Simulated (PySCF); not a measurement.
The geometry has D3h symmetry (within 0.05 Å) and had no frequency check at the DFT level, so a distortion to lower symmetry isn't ruled out.

Delta-SCF ions had no search for a lower state. 

closo-1,5-C2B3H5 (charge 0, multiplicity 1)

Computed with PBE0-D3(BJ)/def2-SVP (PySCF 2.14.0).

* **HOMO**: -8.74 eV
* **dipole moment**: 0.00 D
* **LUMO**: -0.39 eV
* **HOMO–LUMO gap**: 8.35 eV
* **S1 excitation (TDA)**: 6.36 eV
* **S1 oscillator strength**: 0.000
* **vertical ionisation energy (Delta-SCF)**: 10.96 eV
* **total energy**: -4176.14 eV
* **cost**: roughly 2.2 core-minutes

Bond lengths (Å): C1–B3 1.553, C1–B4 1.553, C1–B5 1.553, C1–H6 1.085, C2–B3 1.553, C2–B4 1.553, C2–B5 1.553, C2–H7 1.085, B3–B4 1.843, B3–B5 1.843, B3–H8 1.197, B4–B5 1.843, B4–H9 1.197, B5–H10 1.197. Bond angles (°): B3–C1–B4 72.8, B3–C1–B5 72.8, B3–C1–H6 136.8, B4–C1–B5 72.8, B4–C1–H6 136.8, B5–C1–H6 136.8, B3–C2–B4 72.8, B3–C2–B5 72.8, B3–C2–H7 136.8, B4–C2–B5 72.8, B4–C2–H7 136.8, B5–C2–H7 136.8, C1–B3–C2 93.5, C1–B3–B4 53.6, C1–B3–B5 53.6, C1–B3–H8 133.2, C2–B3–B4 53.6, C2–B3–B5 53.6, C2–B3–H8 133.2, B4–B3–B5 60.0, B4–B3–H8 150.0, B5–B3–H8 150.0, C1–B4–C2 93.5, C1–B4–B3 53.6, C1–B4–B5 53.6, C1–B4–H9 133.2, C2–B4–B3 53.6, C2–B4–B5 53.6, C2–B4–H9 133.2, B3–B4–B5 60.0, B3–B4–H9 150.0, B5–B4–H9 150.0, C1–B5–C2 93.5, C1–B5–B3 53.6, C1–B5–B4 53.6, C1–B5–H10 133.2, C2–B5–B3 53.6, C2–B5–B4 53.6, C2–B5–H10 133.2, B3–B5–B4 60.0, B3–B5–H10 150.0, B4–B5–H10 150.0.
Charge 0, spin multiplicity 1.
